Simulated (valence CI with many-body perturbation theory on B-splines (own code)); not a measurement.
**E1 transitions of Fl LXXXII**

Calculated by configuration interaction combined with many-body perturbation theory (CI+MBPT): five valence electrons over a frozen Dirac-Fock core [Ar] 3d10, a basis of 9 s, 9 p, 8 d, 6 f, 3 g, 1 h functions for each j, with the one-electron correlation potential Σ1, the two-electron term Σ2, the three-electron term Σ3, Breit, model QED; selected CI, second order for the rest (own B-spline code, finite nucleus).

No measured spectrum was set against this ion. As an estimate, large intervals hold to a few tenths of a per cent, small ones and those within an open d or f shell to about a per cent. Among the levels kept, up to 620 cm⁻¹ of a level comes from second order outside the variational space, and about a tenth of that is noise between levels of different J, which matters for small intervals. The start configuration was taken from a lighter ion of the sequence.

Lines 51 to 100 of 248 in falling wavelength, among levels below 1930.0 eV, chosen from the strongest by gf and those to the six lowest levels. Wavelengths and rates use the calculated energies. Electric multipoles are in the length gauge, E1 and E2 with the static RPA response of the core. Weak lines are less certain than strong ones. Lines between different terms over intervals too small for the method are left out, as are lines whose strength nearly cancels. Where a level lies close to another of its J and parity, the split of strength between their lines is uncertain. The highest levels of a list are the least certain.

Levels are named by their leading jj configuration (3d3/2^4 stands for four electrons in 3d with j = 3/2), which in mixed levels can hold well under half, so a name can repeat and another be missing. Letters in brackets count levels of one name in rising energy.

```
λ vac (nm)                               Upper                               Lower   A (s⁻¹)  log gf  Branch %
     4.495          (4s 4p1/2^2 4d3/2^2) J=3/2  (4s 4p1/2^2 4p3/2 4d3/2) J=5/2 [b]  7.28e+10   -1.05      25.5
     4.483          (4s^2 4p1/2 4d3/2^2) J=5/2  (4s^2 4p1/2 4p3/2 4d3/2) J=5/2 [b]  2.37e+10   -1.37       0.1
     4.227          (4s 4p1/2^2 4d3/2^2) J=5/2  (4s 4p1/2^2 4p3/2 4d3/2) J=3/2 [b]  6.12e+10   -1.01      17.6
     4.221  (4s^2 4p1/2 4d3/2 4d5/2) J=3/2 [a]  (4s^2 4p1/2 4p3/2 4d5/2) J=5/2 [b]  2.55e+10   -1.56       0.8
     4.197  (4s^2 4p1/2 4p3/2 4d3/2) J=5/2 [a]          (4s^2 4p1/2 4p3/2^2) J=5/2  5.08e+10   -1.09      80.9
     4.168  (4s^2 4p1/2 4p3/2 4d3/2) J=3/2 [a]          (4s^2 4p1/2 4p3/2^2) J=5/2  4.90e+10   -1.29       1.7
     4.161          (4s 4p1/2^2 4d3/2^2) J=1/2  (4s 4p1/2^2 4p3/2 4d3/2) J=1/2 [b]  6.20e+10   -1.49      17.8
     4.136  (4s^2 4p1/2 4d3/2 4d5/2) J=7/2 [a]  (4s^2 4p1/2 4p3/2 4d5/2) J=5/2 [a]  2.29e+10   -1.33       1.8
     4.118  (4s 4p1/2^2 4p3/2 4d3/2) J=3/2 [b]          (4s 4p1/2^2 4p3/2^2) J=3/2  7.04e+10   -1.15       0.4
     4.099  (4s 4p1/2^2 4p3/2 4d3/2) J=3/2 [b]          (4s 4p1/2^2 4p3/2^2) J=1/2  2.81e+10   -1.55       0.2
     4.083  (4s 4p1/2^2 4p3/2 4d3/2) J=5/2 [a]          (4s 4p1/2^2 4p3/2^2) J=5/2  3.90e+10   -1.23      13.0
     4.075  (4s^2 4p1/2 4p3/2 4d3/2) J=5/2 [a]          (4s^2 4p1/2 4p3/2^2) J=3/2  1.86e+08   -3.56       0.3
     4.072  (4s 4p1/2^2 4p3/2 4d3/2) J=3/2 [a]          (4s 4p1/2^2 4p3/2^2) J=5/2  8.34e+10   -1.08       5.6
     4.061      (4s^2 4p1/2 4p3/2 4d3/2) J=7/2          (4s^2 4p1/2 4p3/2^2) J=5/2  1.77e+10   -1.45      83.5
     4.060          (4s^2 4p1/2 4d3/2^2) J=1/2  (4s^2 4p1/2 4p3/2 4d3/2) J=1/2 [b]  5.63e+10   -1.56       0.1
     4.048  (4s^2 4p1/2 4p3/2 4d3/2) J=3/2 [a]          (4s^2 4p1/2 4p3/2^2) J=3/2  2.97e+10   -1.53       1.1
     4.046  (4s^2 4p1/2 4p3/2 4d3/2) J=1/2 [a]          (4s^2 4p1/2 4p3/2^2) J=3/2  3.42e+10   -1.77      54.9
     4.045  (4s^2 4p1/2 4d3/2 4d5/2) J=7/2 [a]      (4s^2 4p1/2 4p3/2 4d5/2) J=9/2  2.25e+10   -1.35       1.7
     4.041  (4s^2 4p1/2 4p3/2 4f5/2) J=7/2 [a]  (4s^2 4p1/2 4p3/2 4d5/2) J=7/2 [b]  2.65e+10   -1.28       0.8
     4.039          (4s 4p1/2^2 4d3/2^2) J=1/2  (4s 4p1/2^2 4p3/2 4d3/2) J=3/2 [b]  7.36e+10   -1.44      21.1
     4.037          (4s^2 4p1/2^2 4d3/2) J=3/2          (4s^2 4p1/2^2 4p3/2) J=3/2  8.18e+10   -1.10     100.0
     4.013          (4s 4p1/2^2 4d3/2^2) J=3/2  (4s 4p1/2^2 4p3/2 4d3/2) J=3/2 [a]  6.83e+10   -1.18      23.9
     4.002          (4s 4p1/2^2 4d3/2^2) J=5/2      (4s 4p1/2^2 4p3/2 4d3/2) J=7/2  5.18e+10   -1.13      14.9
     4.000      (4s^2 4p1/2 4d3/2 4d5/2) J=9/2      (4s^2 4p1/2 4p3/2 4d5/2) J=9/2  8.26e+10   -0.70      16.4
     3.998  (4s 4p1/2^2 4p3/2 4d3/2) J=1/2 [b]          (4s 4p1/2^2 4p3/2^2) J=3/2  6.39e+10   -1.51       0.2
     3.974          (4s^2 4p1/2 4d3/2^2) J=5/2  (4s^2 4p1/2 4p3/2 4d3/2) J=3/2 [a]  3.50e+10   -1.30       0.2
     3.949      (4s 4p1/2^2 4p3/2 4d3/2) J=7/2          (4s 4p1/2^2 4p3/2^2) J=5/2  2.57e+10   -1.32       9.4
     3.947          (4s^2 4p1/2 4d3/2^2) J=5/2  (4s^2 4p1/2 4p3/2 4d3/2) J=5/2 [a]  4.88e+10   -1.17       0.2
     3.937          (4s^2 4p1/2 4d3/2^2) J=3/2  (4s^2 4p1/2 4p3/2 4d3/2) J=3/2 [b]  3.16e+10   -1.53       0.0
     3.913  (4s^2 4p1/2 4d3/2 4d5/2) J=7/2 [a]  (4s^2 4p1/2 4p3/2 4d5/2) J=7/2 [a]  1.64e+10   -1.52       1.3
     3.883          (4s^2 4p1/2 4d3/2^2) J=3/2  (4s^2 4p1/2 4p3/2 4d3/2) J=5/2 [b]  4.20e+10   -1.42       0.0
     3.873          (4s 4p1/2^2 4d3/2^2) J=5/2  (4s 4p1/2^2 4p3/2 4d3/2) J=5/2 [a]  6.10e+10   -1.08      17.6
     3.811          (4s^2 4p1/2^2 4f5/2) J=5/2          (4s^2 4p1/2^2 4d5/2) J=5/2  2.95e+10   -1.41       1.6
     3.723          (4s 4p1/2^2 4d3/2^2) J=1/2  (4s 4p1/2^2 4p3/2 4d3/2) J=3/2 [a]  7.84e+10   -1.49      22.5
     3.628  (4s^2 4p1/2 4p3/2 4d3/2) J=5/2 [b]          (4s^2 4p1/2 4p3/2^2) J=3/2  1.50e+10   -1.75       0.0
     3.585  (4s^2 4p1/2 4p3/2 4f5/2) J=7/2 [b]  (4s^2 4p1/2 4p3/2 4d5/2) J=7/2 [a]  4.11e+10   -1.20       0.1
     3.582  (4s^2 4p1/2 4p3/2 4d3/2) J=3/2 [b]          (4s^2 4p1/2 4p3/2^2) J=3/2  4.58e+09   -2.45       0.0
     3.567  (4s^2 4p1/2 4p3/2 4d3/2) J=1/2 [b]          (4s^2 4p1/2 4p3/2^2) J=3/2  6.52e+10   -1.60       0.1
     3.375          (4s 4p1/2^2 4p3/2^2) J=5/2          (4s^2 4p1/2^2 4f7/2) J=7/2  1.05e+08   -3.97       0.0
     3.179          (4s^2 4p1/2^2 4f7/2) J=7/2          (4s^2 4p1/2^2 4d5/2) J=5/2  8.04e+11   -0.01      99.8
     2.869          (4s 4p1/2^2 4p3/2^2) J=5/2          (4s^2 4p1/2^2 4f5/2) J=5/2  1.99e+08   -3.83       0.0
     2.735  (4s^2 4p1/2 4p3/2 4d3/2) J=5/2 [a]          (4s^2 4p1/2^2 4f7/2) J=7/2  7.83e+06   -5.28       0.0
     2.687          (4s 4p1/2^2 4p3/2^2) J=3/2          (4s^2 4p1/2^2 4f5/2) J=5/2  1.13e+08   -4.31       0.0
     2.677      (4s^2 4p1/2 4p3/2 4d3/2) J=7/2          (4s^2 4p1/2^2 4f7/2) J=7/2  6.75e+07   -4.24       0.3
     2.551  (4s 4p1/2^2 4p3/2 4d5/2) J=3/2 [a]          (4s 4p1/2^2 4p3/2^2) J=3/2  1.00e+12   -0.41      18.2
     2.544  (4s 4p1/2^2 4p3/2 4d5/2) J=3/2 [a]          (4s 4p1/2^2 4p3/2^2) J=1/2  2.35e+11   -1.04       4.3
     2.526  (4s^2 4p1/2 4p3/2 4d3/2) J=5/2 [b]          (4s^2 4p1/2^2 4f7/2) J=7/2  1.21e+07   -5.16       0.0
     2.524  (4s^2 4p1/2 4p3/2 4f5/2) J=5/2 [a]  (4s^2 4p1/2 4p3/2 4d3/2) J=5/2 [b]  9.00e+10   -1.29       3.2
     2.519  (4s^2 4p1/2 4d3/2 4d5/2) J=7/2 [a]      (4s^2 4p1/2 4p3/2 4d3/2) J=7/2  6.14e+11   -0.33      47.6
     2.508  (4s^2 4p1/2 4p3/2 4d5/2) J=3/2 [a]          (4s^2 4p1/2 4p3/2^2) J=5/2  1.78e+11   -1.17       9.9
```

Task: How does gf follow from A for the line at 4.072 nm?

Result: gf = 1.4992 × (2J+1)_upper × A / σ², with σ = 2455652 cm⁻¹ and 2J+1 = 4: gf = 0.0829.

Timing: the calculation behind this took 4 min of wall time on one thread of Arm Neoverse V1. The host was shared with other jobs, which can slow a run.
